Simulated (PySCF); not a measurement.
PySCF input (HF/def2-TZVPD):

```python
from pyscf import gto, scf, dft

mol = gto.M(
    atom='''
    B    -0.23132054   -0.00707101    0.79386884
    B     0.19449812    0.00594542   -0.66749799
    H    -0.56449004   -0.01725533    1.93727311
    H     0.34513607    1.04103276   -1.28389129
    H     0.40346607   -1.01814949   -1.28523605
    ''',
    basis='def2-tzvpd',
    charge=-1,
    spin=0,
    verbose=4,
)

mf = scf.RHF(mol).density_fit(auxbasis='def2-universal-jkfit')
mf.conv_tol = 1e-9
mf.max_cycle = 100
mf.max_memory = 1500
mf.kernel()
if not mf.converged:
    mf = mf.newton()
    mf.kernel(mf.make_rdm1())
mf.analyze()
```

Output:

```
PySCF version 2.14.0

[INPUT] verbose = 4
[INPUT] num. atoms = 5
[INPUT] num. electrons = 14
[INPUT] charge = -1
[INPUT] spin (= nelec alpha-beta = 2S) = 0
[INPUT] symmetry False subgroup None
[INPUT] Mole.unit = angstrom
[INPUT] Symbol           X                Y                Z      unit          X                Y                Z       unit  Magmom
[INPUT]  1 B     -0.231320540000  -0.007071010000   0.793868840000 AA   -0.437132467586  -0.013362272324   1.500194686426 Bohr   0.0
[INPUT]  2 B      0.194498120000   0.005945420000  -0.667497990000 AA    0.367548178543   0.011235215496  -1.261388389798 Bohr   0.0
[INPUT]  3 H     -0.564490040000  -0.017255330000   1.937273110000 AA   -1.066731575645  -0.032607847889   3.660915606384 Bohr   0.0
[INPUT]  4 H      0.345136070000   1.041032760000  -1.283891290000 AA    0.652212648009   1.967266803100  -2.426202911815 Bohr   0.0
[INPUT]  5 H      0.403466070000  -1.018149490000  -1.285236050000 AA    0.762440372855  -1.924023689966  -2.428744139918 Bohr   0.0

nuclear repulsion = 19.0119573939719
number of shells = 41
number of NR pGTOs = 137
number of NR cGTOs = 101
basis = def2-tzvpd
ecp = {}

******** <class 'pyscf.df.df_jk.DFRHF'> ********
method = DFRHF
initial guess = minao
damping factor = 0
level_shift factor = 0
DIIS = <class 'pyscf.scf.diis.CDIIS'>
diis_start_cycle = 1
diis_space = 8
diis_damp = 0
SCF conv_tol = 1e-09
SCF conv_tol_grad = None
SCF max_cycles = 100
direct_scf = False
Set gradient conv threshold to 3.16228e-05
Initial guess from minao.
******** <class 'pyscf.df.df.DF'> ********
auxbasis = def2-universal-jkfit
init E= -50.9855632122907
  HOMO = -0.121043643965555  LUMO = -0.00772005872813608  gap/eV = 3.08369
cycle= 1 E= -50.9724123878817  delta_E= 0.0132  |g|= 0.324  |ddm|= 1.59
  HOMO = 0.00632314555391744  LUMO = 0.166581862426698  gap/eV = 4.36086
cycle= 2 E= -51.0181208625148  delta_E= -0.0457  |g|= 0.137  |ddm|= 0.559
  HOMO = -0.0316733937192168  LUMO = 0.171282098442869  gap/eV = 5.52270
cycle= 3 E= -51.0255079685008  delta_E= -0.00739  |g|= 0.0359  |ddm|= 0.195
  HOMO = -0.0322957478039889  LUMO = 0.171423565664734  gap/eV = 5.54348
cycle= 4 E= -51.0268393571928  delta_E= -0.00133  |g|= 0.00996  |ddm|= 0.122
  HOMO = -0.029672803599972  LUMO = 0.171947619268445  gap/eV = 5.48637
cycle= 5 E= -51.0269734497594  delta_E= -0.000134  |g|= 0.00398  |ddm|= 0.0377
  HOMO = -0.0303386969341766  LUMO = 0.172064346594383  gap/eV = 5.50767
cycle= 6 E= -51.0269961544906  delta_E= -2.27e-05  |g|= 0.00123  |ddm|= 0.0194
  HOMO = -0.0303439678488999  LUMO = 0.172167747178525  gap/eV = 5.51062
cycle= 7 E= -51.0269977487719  delta_E= -1.59e-06  |g|= 0.000131  |ddm|= 0.00754
  HOMO = -0.0303456616805562  LUMO = 0.172173239533137  gap/eV = 5.51082
cycle= 8 E= -51.0269977705683  delta_E= -2.18e-08  |g|= 2.86e-05  |ddm|= 0.0011
  HOMO = -0.0303478585827577  LUMO = 0.172174660122053  gap/eV = 5.51092
cycle= 9 E= -51.0269977715424  delta_E= -9.74e-10  |g|= 4.73e-06  |ddm|= 0.000277
  HOMO = -0.0303474832229789  LUMO = 0.172174832518526  gap/eV = 5.51091
Extra cycle  E= -51.0269977715631  delta_E= -2.07e-11  |g|= 1.97e-06  |ddm|= 2.01e-05
converged SCF energy = -51.0269977715631
**** SCF Summaries ****
Total Energy =                         -51.026997771563082
Nuclear Repulsion Energy =              19.011957393971905
One-electron Energy =                 -107.942588794055752
Two-electron Energy =                   37.903633628520765
Two-electron Coulomb Energy =           46.843450213164481
DFT Exchange-Correlation Energy =       -8.939816584643715
HOMO-LUMO gap [eV] =                     5.510912911306417
**** MO energy ****
MO #1   energy= -7.36923061381749  occ= 2
MO #2   energy= -7.31543793349874  occ= 2
MO #3   energy= -0.487637311310444 occ= 2
MO #4   energy= -0.385403892042827 occ= 2
MO #5   energy= -0.243824569911321 occ= 2
MO #6   energy= -0.235778893652774 occ= 2
MO #7   energy= -0.0303474832229789 occ= 2
MO #8   energy= 0.172174832518526  occ= 0
MO #9   energy= 0.185245746970776  occ= 0
MO #10  energy= 0.236643822560314  occ= 0
MO #11  energy= 0.268376580119704  occ= 0
MO #12  energy= 0.281354378467862  occ= 0
MO #13  energy= 0.29551227131825   occ= 0
MO #14  energy= 0.314979600965993  occ= 0
MO #15  energy= 0.322500512768192  occ= 0
MO #16  energy= 0.335572219307107  occ= 0
MO #17  energy= 0.340459198428428  occ= 0
MO #18  energy= 0.340501685451914  occ= 0
MO #19  energy= 0.367108933684728  occ= 0
MO #20  energy= 0.381517736183939  occ= 0
MO #21  energy= 0.387379289592868  occ= 0
MO #22  energy= 0.393441798814375  occ= 0
MO #23  energy= 0.398064874759221  occ= 0
MO #24  energy= 0.418764392200822  occ= 0
MO #25  energy= 0.468452060784557  occ= 0
MO #26  energy= 0.511927251110174  occ= 0
MO #27  energy= 0.530521831457934  occ= 0
MO #28  energy= 0.537093086419037  occ= 0
MO #29  energy= 0.546449100286283  occ= 0
MO #30  energy= 0.554084409950253  occ= 0
MO #31  energy= 0.554624339906345  occ= 0
MO #32  energy= 0.585955290092723  occ= 0
MO #33  energy= 0.587066817570936  occ= 0
MO #34  energy= 0.59713096364722   occ= 0
MO #35  energy= 0.601648814403529  occ= 0
MO #36  energy= 0.611231589550133  occ= 0
MO #37  energy= 0.656540605121917  occ= 0
MO #38  energy= 0.702714877476827  occ= 0
MO #39  energy= 0.744709718109047  occ= 0
MO #40  energy= 0.754873646179999  occ= 0
MO #41  energy= 0.757722731119407  occ= 0
MO #42  energy= 0.866050552833429  occ= 0
MO #43  energy= 0.868206228842905  occ= 0
MO #44  energy= 0.906903116459073  occ= 0
MO #45  energy= 0.90947823079837   occ= 0
MO #46  energy= 0.964179446285493  occ= 0
MO #47  energy= 0.972334040318547  occ= 0
MO #48  energy= 1.03217511617719   occ= 0
MO #49  energy= 1.03377919651918   occ= 0
MO #50  energy= 1.17085569152914   occ= 0
MO #51  energy= 1.19210970968081   occ= 0
MO #52  energy= 1.21149679125257   occ= 0
MO #53  energy= 1.23840390745907   occ= 0
MO #54  energy= 1.32058939737508   occ= 0
MO #55  energy= 1.387154340846     occ= 0
MO #56  energy= 1.45069813659141   occ= 0
MO #57  energy= 1.55018195084472   occ= 0
MO #58  energy= 1.59504678018155   occ= 0
MO #59  energy= 1.60420397484947   occ= 0
MO #60  energy= 1.62330209296469   occ= 0
MO #61  energy= 1.66756005518547   occ= 0
MO #62  energy= 1.70490282124021   occ= 0
MO #63  energy= 2.01435793133894   occ= 0
MO #64  energy= 2.02861478350666   occ= 0
MO #65  energy= 2.03737556901457   occ= 0
MO #66  energy= 2.13226313616465   occ= 0
MO #67  energy= 2.15495851986406   occ= 0
MO #68  energy= 2.18437478404889   occ= 0
MO #69  energy= 2.22837467636076   occ= 0
MO #70  energy= 2.23150769710742   occ= 0
MO #71  energy= 2.25738451530651   occ= 0
MO #72  energy= 2.29480211690123   occ= 0
MO #73  energy= 2.29541477010809   occ= 0
MO #74  energy= 2.30283426222936   occ= 0
MO #75  energy= 2.40101512249237   occ= 0
MO #76  energy= 2.41535906205392   occ= 0
MO #77  energy= 2.44293684076661   occ= 0
MO #78  energy= 2.44489762799182   occ= 0
MO #79  energy= 2.53097235597529   occ= 0
MO #80  energy= 2.53547417499179   occ= 0
MO #81  energy= 2.58333815015658   occ= 0
MO #82  energy= 2.62886851248746   occ= 0
MO #83  energy= 2.68369290222396   occ= 0
MO #84  energy= 2.80200986545323   occ= 0
MO #85  energy= 2.8879637807321    occ= 0
MO #86  energy= 2.92860152962798   occ= 0
MO #87  energy= 3.05438434037076   occ= 0
MO #88  energy= 3.09553116974824   occ= 0
MO #89  energy= 3.09992328373971   occ= 0
MO #90  energy= 3.25480268476309   occ= 0
MO #91  energy= 3.28127879314629   occ= 0
MO #92  energy= 3.4864342488249    occ= 0
MO #93  energy= 3.6038134849352    occ= 0
MO #94  energy= 3.63654589950869   occ= 0
MO #95  energy= 3.64503397017436   occ= 0
MO #96  energy= 3.81461934469691   occ= 0
MO #97  energy= 3.91621322742375   occ= 0
MO #98  energy= 4.12771195343937   occ= 0
MO #99  energy= 4.4675879804037    occ= 0
MO #100 energy= 15.4084033934985   occ= 0
MO #101 energy= 16.003750355159    occ= 0
 ** Mulliken pop on meta-lowdin orthogonal AOs  **
 ** Mulliken pop  **
pop of  0 B 1s            1.99994
pop of  0 B 2s            0.96324
pop of  0 B 3s            0.00208
pop of  0 B 4s            0.00003
pop of  0 B 5s            0.00024
pop of  0 B 6s            0.00004
pop of  0 B 2px           1.15366
pop of  0 B 2py           0.05466
pop of  0 B 2pz           1.07501
pop of  0 B 3px           0.02892
pop of  0 B 3py           0.00067
pop of  0 B 3pz           0.00527
pop of  0 B 4px           0.00801
pop of  0 B 4py           0.00011
pop of  0 B 4pz           0.00110
pop of  0 B 3dxy          0.00000
pop of  0 B 3dyz          0.00003
pop of  0 B 3dz^2         0.00145
pop of  0 B 3dxz          0.00031
pop of  0 B 3dx2-y2       0.00025
pop of  0 B 4dxy          0.00001
pop of  0 B 4dyz          0.00014
pop of  0 B 4dz^2         0.00063
pop of  0 B 4dxz          0.00055
pop of  0 B 4dx2-y2       0.00008
pop of  0 B 5dxy          0.00000
pop of  0 B 5dyz          0.00000
pop of  0 B 5dz^2         0.00018
pop of  0 B 5dxz          0.00040
pop of  0 B 5dx2-y2       0.00010
pop of  0 B 4f-3          0.00000
pop of  0 B 4f-2          0.00000
pop of  0 B 4f-1          0.00001
pop of  0 B 4f+0          0.00095
pop of  0 B 4f+1          0.00072
pop of  0 B 4f+2          0.00006
pop of  0 B 4f+3          0.00003
pop of  1 B 1s            1.99993
pop of  1 B 2s            0.83526
pop of  1 B 3s            0.00210
pop of  1 B 4s            0.00010
pop of  1 B 5s            0.00029
pop of  1 B 6s            0.00007
pop of  1 B 2px           0.76968
pop of  1 B 2py           0.93304
pop of  1 B 2pz           0.98496
pop of  1 B 3px           0.02001
pop of  1 B 3py           0.00068
pop of  1 B 3pz           0.00323
pop of  1 B 4px           0.00845
pop of  1 B 4py           0.00048
pop of  1 B 4pz           0.00263
pop of  1 B 3dxy          0.00008
pop of  1 B 3dyz          0.00085
pop of  1 B 3dz^2         0.00181
pop of  1 B 3dxz          0.00117
pop of  1 B 3dx2-y2       0.00156
pop of  1 B 4dxy          0.00002
pop of  1 B 4dyz          0.00022
pop of  1 B 4dz^2         0.00006
pop of  1 B 4dxz          0.00003
pop of  1 B 4dx2-y2       0.00017
pop of  1 B 5dxy          0.00002
pop of  1 B 5dyz          0.00021
pop of  1 B 5dz^2         0.00081
pop of  1 B 5dxz          0.00193
pop of  1 B 5dx2-y2       0.00030
pop of  1 B 4f-3          0.00004
pop of  1 B 4f-2          0.00006
pop of  1 B 4f-1          0.00012
pop of  1 B 4f+0          0.00038
pop of  1 B 4f+1          0.00021
pop of  1 B 4f+2          0.00016
pop of  1 B 4f+3          0.00014
pop of  2 H 1s            1.01742
pop of  2 H 2s            0.00190
pop of  2 H 3s            0.00031
pop of  2 H 2px           0.00201
pop of  2 H 2py           0.00001
pop of  2 H 2pz           0.00114
pop of  2 H 3px           0.00405
pop of  2 H 3py           0.00005
pop of  2 H 3pz           0.00072
pop of  3 H 1s            1.04488
pop of  3 H 2s            0.00103
pop of  3 H 3s            0.00012
pop of  3 H 2px           0.00095
pop of  3 H 2py           0.00036
pop of  3 H 2pz           0.00034
pop of  3 H 3px           0.00218
pop of  3 H 3py           0.00066
pop of  3 H 3pz           0.00059
pop of  4 H 1s            1.04488
pop of  4 H 2s            0.00103
pop of  4 H 3s            0.00012
pop of  4 H 2px           0.00095
pop of  4 H 2py           0.00036
pop of  4 H 2pz           0.00034
pop of  4 H 3px           0.00219
pop of  4 H 3py           0.00066
pop of  4 H 3pz           0.00059
 ** Mulliken atomic charges  **
charge of    0B =     -0.29887
charge of    1B =     -0.57128
charge of    2H =     -0.02761
charge of    3H =     -0.05112
charge of    4H =     -0.05112

WARN: System has nonzero charge -1; the dipole moment is origin-dependent.
Location of origin: [0. 0. 0.]

Dipole moment(X, Y, Z, Debye): -0.25105, -0.00767,  0.86158
```
